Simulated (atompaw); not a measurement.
Plane-wave convergence, PAW (atompaw) potential for As (Z = 33)

arsenic, PAW, made with atompaw 4.2.0.5 (LDA (PW92), scalar-relativistic). Core [Ar] 3d10, reference 4s1.5 4p3.5. Waves: 4s (bound): rc 1.80 bohr; 4s channel at 0.05 Ry: rc 2.30 bohr; 4p (bound): rc 2.30 bohr; 4p channel at 0.6 Ry: rc 2.30 bohr; 4d channel at 0.3 Ry: rc 2.20 bohr; 4d channel at 1.25 Ry: rc 2.30 bohr. Local part: troulliermartins scheme with l = 3 at 1 Ry, radius 2.20 bohr. Core correction: smooth core density matched at 1.80 bohr. Augmentation charge: besselshape compensation charge, radius 2.10 bohr; PAW radius 2.30 bohr; waves and projectors: custom polynom vanderbiltortho.

The pseudo-atom Hamiltonian at the reference potential is diagonalised in spherical Bessel functions j_l(qr) that vanish at 20 bohr, with q² up to the cutoff. All-electron valence levels (Ry): 4s -1.1136, 4p -0.4164.

Task: How do the lowest levels (Ry) of each channel move with the cutoff, and are there ghosts?

Result:

| cutoff (Ry) | s #1 | p #1 | d #1 | f #1 | f #2 | Σ f·Δε (mRy) |
| --- | --- | --- | --- | --- | --- | --- |
| 8 | -1.0998 | -0.4147 | 0.0625 | 0.1139 | 0.2416 | 26.5 |
| 10 | -1.1042 | -0.4161 | 0.0625 | 0.1139 | 0.2416 | 15.0 |
| 12 | -1.1088 | -0.4163 | 0.0625 | 0.1139 | 0.2416 | 7.4 |
| 18 | -1.1133 | -0.4163 | 0.0625 | 0.1139 | 0.2416 | 0.5 |
| 21 | -1.1135 | -0.4164 | 0.0625 | 0.1139 | 0.2416 | 0.3 |
| 25 | -1.1135 | -0.4164 | 0.0625 | 0.1139 | 0.2416 | 0.3 |
| 400 | -1.1137 | -0.4164 | 0.0625 | 0.1139 | 0.2416 | 0.0 |

Result: no extra level below or beside the all-electron valence levels (s, p, d, f tested); 10 mRy is reached at 12 Ry and 1 mRy at 18 Ry.

The atompaw run behind this took 5.4 s on one thread (processor not recorded).
